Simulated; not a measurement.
Cu(NH3)(SMe) (CH6CuNS). Total charge 0; singlet. Geometry PBE0-D4/def2-SVP.

```tsv
atom	x (Å)	y (Å)	z (Å)
Cu1	-0.199	-0.755	0.368
N2	-0.744	-2.221	-0.815
H3	-0.006	-2.492	-1.467
H4	-1.563	-1.984	-1.378
H5	-0.987	-3.059	-0.283
S6	0.383	0.782	1.734
C7	0.720	2.193	0.624
H8	1.534	1.986	-0.087
H9	1.032	3.046	1.247
H10	-0.170	2.505	0.056
```

The 6-31G sets use Cartesian d functions. B3LYP takes the VWN-RPA correlation.

(1) Estimate the orbital energies around the gap (eV) with HF/STO-3G, PBE-D4/def2-TZVPD, r2SCAN-D4/def2-TZVP, B97M-V/def2-TZVP, B3LYP-D4/6-31G.

## Answers

(1) 
| orbital | HF/STO-3G | PBE-D4/def2-TZVPD | r2SCAN-D4/def2-TZVP | B97M-V/def2-TZVP | B3LYP-D4/6-31G |
| --- | --- | --- | --- | --- | --- |
| HOMO−9 | -15.41 | -9.35 | -9.64 | -9.69 | -10.56 |
| HOMO−8 | -13.90 | -9.27 | -9.56 | -9.62 | -10.53 |
| HOMO−7 | -13.67 | -7.90 | -8.04 | -8.09 | -8.67 |
| HOMO−6 | -13.61 | -5.98 | -6.01 | -6.10 | -6.21 |
| HOMO−5 | -12.60 | -5.88 | -5.94 | -6.08 | -6.09 |
| HOMO−4 | -10.76 | -5.52 | -5.54 | -5.71 | -5.57 |
| HOMO−3 | -9.41 | -5.45 | -5.50 | -5.63 | -5.15 |
| HOMO−2 | -8.23 | -5.45 | -5.50 | -5.62 | -5.12 |
| HOMO−1 | -6.60 | -4.89 | -4.86 | -4.88 | -5.08 |
| HOMO | -1.96 | -3.96 | -3.95 | -4.04 | -4.47 |
| LUMO | 5.27 | -1.76 | -0.91 | -1.37 | -0.57 |
| LUMO+1 | 5.58 | -0.58 | 0.72 | 0.47 | 0.27 |
| LUMO+2 | 13.17 | -0.19 | 1.34 | 0.98 | 0.64 |
| LUMO+3 | 13.74 | 0.20 | 1.83 | 1.25 | 1.69 |
| LUMO+4 | 14.71 | 0.52 | 1.88 | 1.33 | 2.44 |
| LUMO+5 | 15.68 | 0.79 | 2.07 | 1.99 | 2.57 |

Time and hardware: 5 timed runs behind this (inputs of 10 atoms) needed 0.3 to 6 s of wall time each (median 2.1 s), on 4 threads of Intel Xeon Platinum 8259CL. Among them: B3LYP-D4/6-31G single point, 1.1 s; PBE-D4/def2-TZVPD single point, 2.1 s; r2SCAN-D4/def2-TZVP single point, 2.7 s; B97M-V/def2-TZVP single point, 6 s. This isn't a like-for-like benchmark. The hosts were shared, and the program was a development build.
